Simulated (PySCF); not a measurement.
BClF2H2O, neutral, multiplicity 1. Atoms are numbered in the order given.

```xyz
7

B      0.2761     0.2178     0.0000
F      0.8043     0.7047     1.1453
F      0.8043     0.7047    -1.1453
Cl    -0.1870    -1.5229     0.0000
O     -1.2716     1.0957     0.0000
H     -1.2527     1.6751    -0.7803
H     -1.2527     1.6751     0.7803
```
Charge 0, spin multiplicity 1.

Coordinates come from a B3LYP-D3(BJ)/def2-SVP optimisation.

The numbers are results of CAM-B3LYP/def2-TZVP (PySCF), not measurements.

Symmetry labels are those of the subgroup Cs that the program uses (full group Cs).

Computed valence orbital energies around the gap with their symmetry:
```
orbital  symmetry  energy (eV)
-------  --------  -----------
HOMO−7         A'       -15.59
HOMO−6         A'       -14.69
HOMO−5         A"       -13.63
HOMO−4         A"       -13.21
HOMO−3         A'       -13.05
HOMO−2         A'       -12.01
HOMO−1         A'       -10.26
HOMO           A"       -10.15
LUMO           A'         0.37
LUMO+1         A"         2.31
LUMO+2         A'         3.08
LUMO+3         A'         4.03
```
